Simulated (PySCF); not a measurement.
# Electronic absorption of C5H8SeSi

Species: C₅H₈SeSi.
SMILES: `C#C[C@@]1(C)C[SiH2][Se]1`

Level of theory: PySCF, TDDFT B3LYP/def2-SVPD, vertical, gas phase, core orbitals frozen in the response. Geometry: GFN2-xTB, one conformer, isolated molecule. Relativistic effects, spin–orbit coupling among them, are left out although an element past zinc is present.

Problem. Predict the UV-vis stick spectrum at this level.

Solution. 

```tsv
state	E (eV)	λ (nm)	f	main configurations (H = HOMO, L = LUMO)
S1	3.83	323.4	0.0029	H→L (97%)
S2	4.60	269.7	0.011	H→L+1 (97%)
S3	5.21	238.1	0.013	H-2→L (58%), H-1→L (38%)
S4	5.41	229.1	0.081	H-1→L (45%), H-2→L (33%), H-3→L (15%)
S5	5.59	221.8	0.037	H-3→L (74%)
S6	5.68	218.1	0.016	H→L+2 (97%)
S7	5.79	214.0	0.0039	H-1→L+1 (90%)
S8	6.15	201.5	0.0094	H→L+3 (83%)
```

Triplets, Tamm–Dancoff:

```json
{"state": "T1", "E (eV)": "3.38", "λ (nm)": "367.0", "main configurations (H = HOMO, L = LUMO)": "H→L (96%)"}
{"state": "T2", "E (eV)": "4.29", "λ (nm)": "289.0", "main configurations (H = HOMO, L = LUMO)": "H→L+1 (55%), H-1→L (38%)"}
{"state": "T3", "E (eV)": "4.35", "λ (nm)": "285.0", "main configurations (H = HOMO, L = LUMO)": "H-1→L (53%), H→L+1 (41%)"}
```

The lowest singlet lies at 3.83 eV (323 nm, ultraviolet) and is very weak; its leading configuration is HOMO→LUMO (97%). The most intense listed level is S4 at 5.41 eV (229 nm, f = 0.081), 1.58 eV above S1. Löwdin shares by element: HOMO selenium 73%, silicon 9%, carbon 5% or more; LUMO selenium 44%, carbon 28% or more, silicon 9% (atoms not listed hold the other 19%). Weighted by f, the mean energy of these states is 5.43 eV. The listed states span 2.32 eV, and the widest gap between neighbours is 0.76 eV (S1 to S2). Orbital energies (eV): HOMO-3 -7.92, HOMO-2 -7.71, HOMO-1 -7.37, HOMO -6.28, LUMO -1.33, LUMO+1 -0.69, LUMO+2 0.22. Only the lowest 8 singlets were computed, as vertical energies without vibronic structure.

The TDDFT B3LYP/def2-SVPD run behind this (15 atoms in its input) took 52 s of wall time on one thread of Arm Neoverse V2, with a peak memory of 0.88 GiB. The host was shared with other jobs, which can slow a run.
